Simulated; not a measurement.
The structure below was handed to an optimiser as a first guess. Al(OEt)3 (intended: SMILES CC[O][Al]([O]CC)[O]CC), reference geometry (rough xTB geometry); pre-relaxed with GFN2-xTB. The geometry shown is the pre-relaxed one.

```xyz
25

Al     0.0000     0.0002     0.0007
O      0.4007    -0.4742     1.5415
C      0.5262    -1.5201     2.4583
C      0.1520    -2.8662     1.8579
H      1.5668    -1.5443     2.8086
H     -0.1229    -1.3018     3.3169
H      0.7950    -3.0722     1.0056
H      0.2595    -3.6573     2.5960
H     -0.8765    -2.8313     1.5070
O     -0.5083    -1.1273    -1.1087
C     -0.9461    -1.3879    -2.4088
C     -1.0213    -0.1295    -3.2593
H     -0.2517    -2.1057    -2.8657
H     -1.9376    -1.8565    -2.3480
H     -0.0378     0.3318    -3.3087
H     -1.3643    -0.3666    -4.2634
H     -1.7056     0.5779    -2.7972
O      0.1065     1.6010    -0.4308
C      0.4180     2.9075    -0.0486
C      0.8712     2.9961     1.4003
H      1.2124     3.2772    -0.7108
H     -0.4747     3.5294    -0.1985
H      1.7501     2.3720     1.5419
H      1.1066     4.0241     1.6651
H      0.0818     2.6237     2.0487
```
Charge 0, spin multiplicity 1.

### Question
What does the optimisation end at, by PBE0/def2-SVP, restricted as run?

### Answer
After 7 energy evaluations the energy has fallen by 2.20 kcal/mol and the intended bonds are there. The end point (C3h): saddle of order 2 or more (44i, 44i, 38i cm⁻¹; values under 40i may be noise). The lowest imaginary mode moves mainly H9, H7, H6, H5, H22. The symmetry of the start probably held the run here.
Pushed off the saddle, the structure relaxes by a further 1.88 kcal/mol and now the bonds are those of the previous point (now against before: another conformation, Al–O–C–C torsions 56/57/58° against 0/1°). The end point (C1): minimum.

Final geometry:
```xyz
25

Al    -0.2200    -0.0340     0.0776
O      0.4324    -0.5105     1.5641
C      0.7949    -1.7133     2.1734
C     -0.3568    -2.6966     2.2516
H      1.6417    -2.1816     1.6349
H      1.1614    -1.4883     3.1914
H     -0.7124    -2.9590     1.2420
H     -0.0514    -3.6258     2.7579
H     -1.1986    -2.2623     2.8136
O     -0.4948    -1.1834    -1.1330
C     -0.9031    -1.1698    -2.4681
C     -0.0255    -0.2882    -3.3352
H     -0.8788    -2.2075    -2.8477
H     -1.9554    -0.8342    -2.5490
H      1.0218    -0.6279    -3.2968
H     -0.3537    -0.3116    -4.3862
H     -0.0639     0.7572    -2.9885
O     -0.5959     1.5931    -0.1963
C     -0.4483     2.7924     0.5037
C      0.9977     3.0855     0.8541
H     -0.8531     3.6092    -0.1210
H     -1.0553     2.7796     1.4298
H      1.6142     3.1353    -0.0575
H      1.0914     4.0471     1.3827
H      1.4058     2.2963     1.5062
```

Bonds are judged by distance (1.2 times the sum of covalent radii, 1.32 for bridging hydrogen, 1.5 where pieces are held stiffly; atoms across a flat four-ring of two O, N, S or halogen bridges, and doubly bridged s-block atoms, are not joined).
